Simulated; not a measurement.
Reading a saddle point

A first-order saddle point of C$_{2}$H$_{8}$SeZn, singlet, PBE0-D4/def2-TZVP, with one imaginary mode of 1034i cm⁻¹:

```xyz
12
angstrom
Zn -0.0567 -0.3371 -0.0035
C -0.1816 1.5249 0.9504
C -1.0098 -1.9420 -0.5474
H 1.1708 1.0024 0.3136
Se 2.5288 0.2305 -0.4387
H -0.9971 1.9749 0.3755
H 0.5368 2.3251 1.1469
H -0.5613 1.2035 1.9253
H -1.0951 -1.9692 -1.6365
H -0.4524 -2.8270 -0.2329
H -2.0131 -1.9882 -0.1204
H 2.1308 0.8021 -1.7324
```

Computed with an electronic-structure code (basis: def2-TZVPP and def2-QZVPP); correlated methods freeze the cores. The 3s and 3p shells of Cu and Zn are frozen; filled d shells are correlated. The def2 sets are not built for correlating such inner shells, so the correlated values are less sure here. Extrapolation: Hartree–Fock as exp(−7.88 √X), correlation as X^−2.97.

Problem. Which contacts change along the imaginary mode, and what lies on either side? (A judgement: the text doesn't fix the answer.)

Solution. Computed: The step is C₂H₆Zn ([CH3][Zn][CH3]) + H₂Se → CH₄SeZn ([CH3][Zn][SeH]) + CH₄, with the molecules in contact on both sides. Shortening one way: Zn1–Se5, C2–H4; lengthening the same way: Zn1–C2, H4–Se5.
```json
{"pair": "Zn1–Se5", "one side (Å)": "3.16", "saddle (Å)": "2.68", "other side (Å)": "2.30"}
{"pair": "C2–H4", "one side (Å)": "3.59", "saddle (Å)": "1.58", "other side (Å)": "1.09"}
{"pair": "Zn1–C2", "one side (Å)": "1.95", "saddle (Å)": "2.10", "other side (Å)": "3.56"}
{"pair": "H4–Se5", "one side (Å)": "1.47", "saddle (Å)": "1.73", "other side (Å)": "3.51"}
```

Problem. Which side is lower, and how far does the saddle lie above each? (Judge from chemistry; the value comes from the calculation.)

Solution. The calculation gives: The side with Zn1–Se5, C2–H4 short is lower by 31.87 kcal/mol; the saddle lies 51.47 kcal/mol above it and 19.60 kcal/mol above the other (CCSD(T) at an estimated basis limit (MP2 extrapolated from triple and quadruple zeta, plus CCSD(T) − MP2 in triple zeta); electronic energies).

No T1 diagnostic of these runs exceeds 0.012. The end structure is not quite a true minimum (one mode of 29i cm⁻¹).

Exchanges of this kind with a chalcogen hydride build sulfide and selenide films.

Labels in which every atom is bracketed show which atoms are joined, not bond orders.

For scale, one of the runs: CCSD(T)/def2-TZVPP, 286 basis functions, launched by `dft run in.yaml --threads 4 --pin off --events-out ev --progress --plain --max-ram 41984MiB --backend cuda --devices 0, --max-vram 37GiB`. Time: 7 s of wall clock on 4 CPU threads of an AMD EPYC 7R13 and a share of one NVIDIA H100; the host was shared. Peak host memory: 0.84 GiB.
